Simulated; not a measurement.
Reactions of `[CH3][GeH2][Se]C`.

Computed with an electronic-structure code on PBE0-D4/def2-TZVP structures; ΔE is electronic, products minus reactants. CCSD(T)/CBS adds triple-zeta CCSD(T) − MP2 to the extrapolated MP2 energy (def2 sets, frozen cores). This one scheme is used for every species. Elements past krypton have def2 core potentials. For Ge, Hf, Se outer-core shells are correlated without core-valence functions, which leaves a few kJ/mol of doubt a bond. Scalar relativity is left out up to krypton. Each species was taken in one conformer, which may not be the lowest.

(1) Order these by ΔE at CCSD(T)/CBS, lowest first. (Best estimate.)
A. `[CH3][GeH2][Se]C` + CH₃NH₂ → `C[NH][GeH2][CH3]` + `C[SeH]`
B. `[CH3][GeH2][Se]C` + H₂ → `C[Se][GeH3]` + CH₄
C. `[CH3][GeH2][Se]C` + H–F → `C[Se][GeH2][F]` + CH₄
D. `[CH3][GeH2][Se]C` + H₂O → `C[Se][GeH2][OH]` + CH₄
E. `[CH3][GeH2][Se]C` + `C[O][GeH2][OH]` → `C[Se][GeH2][OH]` + `C[O][GeH2][CH3]`
F. `[CH3][GeH2][Se]C` + `BF` → `C[Se]BF` + `[CH3][GeH3]`
G. `[CH3][GeH2][Se]C` + `O=CB(O)O` → `C[Se]B(O)O` + `[CH3][GeH2][CH]=O`
H. `[CH3][GeH2][Se]C` + `C[O][Hf]([Cl])([Cl])[Cl]` → `C[Se][Hf]([Cl])([Cl])[Cl]` + `C[O][GeH2][CH3]`

Largest T1 diagnostic: 0.015, for `O=CB(O)O`.

Answers

(1) C (-17.0 kcal/mol), D (-10.1 kcal/mol), B (-7.5 kcal/mol), F (-3.8 kcal/mol), E (+0.1 kcal/mol), G (+8.3 kcal/mol), A (+14.5 kcal/mol), H (+20.8 kcal/mol).

Wall times of runs on species here (2 to 13 atoms): PBE0-D4/def2-TZVP relaxation (21 runs), 0.15 s to 4.8 min each on 2 to 4 threads, plus one NVIDIA H100 GPU for 3 of the runs; PBE0-D4/def2-TZVP vibrational analysis (16 runs), 0.15 s to 7.1 min each on 2 to 4 threads. They ran on various AMD EPYC, Arm Neoverse and Intel Xeon processors (where recorded). Some hosts and some GPUs were shared with other jobs. The program was a development build.
